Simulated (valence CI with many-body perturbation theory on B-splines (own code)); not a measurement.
Rg61+ in brief

Calculated by configuration interaction combined with many-body perturbation theory (CI+MBPT): four valence electrons over a frozen Dirac-Fock core [Kr] 4d10, radial functions for each j: 8 s, 8 p, 9 d, 9 f, 6 g, 3 h, 2 i, with the one-electron correlation potential Σ1 (screened to all orders), the two-electron term Σ2, the three-electron term Σ3, Breit, model QED; selected single and double excitations, second order for the rest (own B-spline code, finite nucleus).

No measured spectrum was set against this ion. As an estimate, large intervals hold to a few tenths of a per cent, small ones and those within an open d or f shell to about a per cent. Only levels of the ground parity were solved; by the run's estimate the other parity begins above the list, which can be wrong where configurations are misplaced. The start configuration was taken from a lighter ion of the sequence.

Levels are named by their leading jj configuration (3d3/2^4 stands for four electrons in 3d with j = 3/2), which in mixed levels can hold well under half, so a name can repeat and another be missing.

Rates and lifetimes use the calculated energies. Strong lines usually hold to 10 to 20 %, long lifetimes can be off by a factor of two.

Question: What is the ground level?

Answer: (4f5/2^4) J=4, composition 41 % 4f4 3H + 33 % 4f4 5I + 11 % 4f4 1G, g = 0.796.

Question: How well does LS coupling describe the low levels?

Answer: Among the lowest 20 levels the leading LS term, summed over configurations, holds 39 % on average. For single configurations the figures are 39 % in LS and 98 % in jj coupling. Terms mix most in the J = 4 level at 508000 cm⁻¹, where the leading one holds 24 %.

Question: What is the ionisation energy?

Answer: 3928.1 eV.

Question: Name the longest-lived excited levels whose lifetime is computed, and their main decay.

Answer: (4f5/2^4) J=2 at 58169 cm⁻¹ lives 23.3 s, mostly by E2 to (4f5/2^4) J=4; (4f5/2^3 4f7/2) J=8 at 363530 cm⁻¹ lives 1.98 s, mostly by M1 to (4f5/2^3 4f7/2) J=7; (4f5/2^3 4f7/2) J=7 at 359320 cm⁻¹ lives 342 ms, mostly by M1 to (4f5/2^3 4f7/2) J=6.

Timing: the run behind this took 3.9 min of wall time on one thread of Arm Neoverse V1. The host was shared with other jobs.
